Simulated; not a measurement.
Species: iodo(trimethyl)germane, C$_{3}$H$_{9}$GeI, charge 0, multiplicity 1. 
Structure (B3LYP-D3(BJ)/def2-TZVP minimum search):
```xyz
14

C      1.7225    -1.1719    -1.3632
Ge     0.1412    -0.0534    -1.0611
C     -1.4842    -0.8576    -1.8056
C      0.4077     1.7851    -1.6869
I     -0.1974     0.0747     1.4836
H      1.9096    -1.2577    -2.4353
H      2.5934    -0.7265    -0.8849
H      1.5627    -2.1664    -0.9496
H     -2.3501    -0.2420    -1.5669
H     -1.3897    -0.9343    -2.8904
H     -1.6338    -1.8531    -1.3906
H      1.2828     2.2210    -1.2076
H     -0.4642     2.3922    -1.4486
H      0.5568     1.7848    -2.7683
```
Charge 0, spin multiplicity 1.

Total electronic energies in hartree. Cores are frozen in the correlated levels unless marked. Spin-orbit coupling is left out. The frozen core is the preceding noble-gas configuration, with the filled d and f shells of earlier blocks. In def2 rows, elements after Kr have scalar-relativistic effective core potentials. STO-3G rows are all-electron and non-relativistic. Basis-set limits of correlation are two-point, X^-3; Hartree-Fock from the larger set. The bracket is a focal-point correction in the basis named.

| level | program | energy (Eh) |
|---|---|---|
| HF/STO-3G | unnamed code | -9020.02499 |
| HF/def2-TZVPP | unnamed code | -2490.99322 |
| HF/def2-QZVPP | unnamed code | -2491.04133 |
| revPBE/def2-TZVPD | unnamed code | -2494.40488 |
| r2SCAN-D4/def2-TZVPD | unnamed code + dftd4 | … |
| B3LYP-D4/def2-TZVPD | unnamed code + dftd4 | -2494.73558 |
| PBE0/def2-SVP | unnamed code | … |
| B2PLYP-D4/def2-TZVPD | unnamed code + dftd4 | -2493.76043 |
| PBE-QIDH/def2-TZVPD | unnamed code | … |
| RI-MP2/def2-QZVPP | unnamed code | -2491.89509 |
| SCS-MP2/STO-3G | unnamed code | -9020.24192 |
| CCSD/def2-TZVPPD | unnamed code | -2491.85281 |
| CCSD/CBS(def2-TZVPP,def2-QZVPP) | unnamed code | -2491.9865 |
| RI-MP2/CBS(def2-TZVPP,def2-QZVPP)+[CCSD(T)-MP2]/def2-QZVPP | unnamed code | -2492.0313 |
| CCSD(T)/CBS(def2-TZVPPD,def2-QZVPPD) | unnamed code | -2492.0267 |

Q: Complete the blanks.

A: 
- r2SCAN-D4/def2-TZVPD, energy (Eh): -2494.60045
- PBE0/def2-SVP, energy (Eh): -2493.76425
- PBE-QIDH/def2-TZVPD, energy (Eh): -2493.49000
